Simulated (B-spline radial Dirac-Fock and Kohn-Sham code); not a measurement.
# The L3-M23M23 Auger spectrum of Es³⁷⁺

System: Es³⁷⁺ in the configuration [Kr] 4d10 4f14 5s2.

The computed values come from a radial atomic solver: Dirac-Fock energy differences between relaxed states, corrected for Breit and QED terms. The two-hole levels come from diagonalising the Coulomb interaction among the jj configurations; intensities are independent-particle Coulomb rates. Kinetic energies are from the vacuum level. No correlation.

```
kinetic energy (eV)  J  leading jj holes (weight)  leading LS term (weight)  intensity (%)
             5889.5  0                M2M2 (1.00)                ³P0 (0.66)            0.0
             7210.5  2                M2M3 (1.00)                ¹D2 (0.67)           33.8
             7223.8  1                M2M3 (1.00)                ³P1 (1.00)           14.8
             8502.7  0                M3M3 (1.00)                ¹S0 (0.66)           12.2
             8529.7  2                M3M3 (1.00)                ³P2 (0.67)           39.2
```

The strongest line, by its leading LS label ³P2, lies at 8529.7 eV. The mean weight of the leading component is 1.00 in jj and 0.73 in LS coupling, so jj labels describe these levels better.
